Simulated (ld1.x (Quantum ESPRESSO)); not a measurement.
carbon (C) RRKJ: all-electron and pseudo phase curves

- Element: carbon (C)
- Generator: ld1.x (Quantum ESPRESSO) 7.5
- Type: norm-conserving RRKJ (Kleinman–Bylander form)
- Functional: PBE
- Relativity: scalar-relativistic
- Frozen core: [He]
- Valence charge: 4
- Reference configuration: 2s2 2p2
- Partial waves: 2p (bound): rc 3.05 bohr; 3d channel at 0.2 Ry: rc 2.75 bohr; 2s (bound): rc 0.95 bohr
- Local potential: the s channel
- Core correction: Bessel-smoothed model core inside 0.50 bohr
- rho0: 0.005

The phase is arctan(r·u′/u) with u = r·R(r), unwrapped; energies in Ry, scanned from -3 to 5 Ry. A pole is an energy at which the radial function vanishes at the test radius. The pseudo phase is shifted by a multiple of π to meet the all-electron one at the reference energy, and phase errors are pseudo minus all-electron; the curves can meet again beyond the range given. Levels narrower than the energy grid can be missing from the lists of poles.

```
channel  radius (bohr)  reference energy (Ry)  poles, all-electron  poles, pseudo  unbroken range about the reference energy with phases within 0.05 rad  phase error 1 Ry above the reference energy (rad)
      s           3.29                  -1.01          -0.92, 2.48    -0.92, 2.47                                                              below 4.4                                             -0.001
      p           3.29                  -0.39          -0.23, 2.62    -0.23, 3.31                                                              below 0.5                                             +0.086
      d           3.29                   0.20                 1.96           1.98                                                              below 3.1                                             +0.003
```

Phases in the s channel:

```tsv
E (Ry)	all-electron	pseudo
-3.00	1.383	1.383
-2.52	1.361	1.361
-2.04	1.328	1.328
-1.56	1.257	1.257
-1.08	-0.179	-0.179
-0.60	-1.792	-1.792
-0.12	-1.955	-1.956
0.36	-2.309	-2.312
0.84	-3.632	-3.642
1.32	-4.390	-4.394
1.80	-4.590	-4.592
2.28	-4.683	-4.686
2.76	-4.747	-4.750
3.24	-4.807	-4.811
3.72	-4.881	-4.890
4.20	-5.018	-5.043
4.68	-5.493	-5.651
```

Time and hardware: the run behind this took 0.86 s of wall time on one thread (processor not recorded).
